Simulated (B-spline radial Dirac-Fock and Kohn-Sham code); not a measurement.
**Neutral curium: differential elastic cross section for electrons at 10.5 keV**

Method: relativistic (Dirac) partial waves in the static field of the Dirac-Fock atom with Furness-McCarthy exchange, without polarisation or absorption potentials. Computed with a radial finite-basis atomic code.

Input of the calculation (task.json; shells as n, l, electrons):

```json
{"items": [{
  "Z": 96,
  "q": 0,
  "cfg": [[1, 0, 2], [2, 0, 2], [2, 1, 6], [3, 0, 2], [3, 1, 6], [3, 2, 10], [4, 0, 2], [4, 1, 6], [4, 2, 10], [4, 3, 14], [5, 0, 2], [5, 1, 6], [5, 2, 10], [5, 3, 7], [6, 0, 2], [6, 1, 6], [6, 2, 1], [7, 0, 2]],
  "A": 247,
  "rrms": 5.8153,
  "do": "elastic",
  "energies": [[10500.0, 0]],
  "theta": [5, 10, 15, 20, 25, 30, 35, 40, 45, 50, 55, 60, 65, 70, 75, 80, 85, 90, 95, 100, 105, 110, 115, 120, 125, 130, 135, 140, 145, 150, 155, 160, 165, 170, 175]
}]}
```

Run with: `python xray2_run.py task.json out`

```
θ (°)  dσ/dΩ (a₀²/sr)  Sherman function
    5            28.1             0.000
   10            3.70            -0.001
   15            1.14             0.001
   20           0.493             0.009
   25           0.253             0.018
   30           0.149             0.019
   35          0.0973             0.004
   40          0.0678            -0.024
   45          0.0501            -0.059
   50          0.0389            -0.083
   55          0.0314            -0.086
   60          0.0260            -0.062
   65          0.0218            -0.013
   70          0.0184             0.054
   75          0.0154             0.131
   80          0.0128             0.208
   85          0.0105             0.274
   90         0.00861             0.315
   95         0.00706             0.312
  100         0.00594             0.244
  105         0.00527             0.105
  110         0.00506            -0.078
  115         0.00533            -0.247
  120         0.00603            -0.356
  125         0.00712            -0.398
  130         0.00855            -0.391
  135          0.0102            -0.359
  140          0.0121            -0.315
  145          0.0140            -0.269
  150          0.0159            -0.223
  155          0.0177            -0.180
  160          0.0193            -0.140
  165          0.0207            -0.102
  170          0.0217            -0.067
  175          0.0223            -0.033
```

The total elastic cross section is 4.24 a₀², the first transport cross section 0.193 a₀² and the second, weighted with (3/2) sin²θ, 0.288 a₀². The mean deflection is ⟨1 − cos θ⟩ = 0.0457, and 1.4 % of the collisions scatter beyond 90°.

On this grid of angles the cross section has a minimum near 110°.
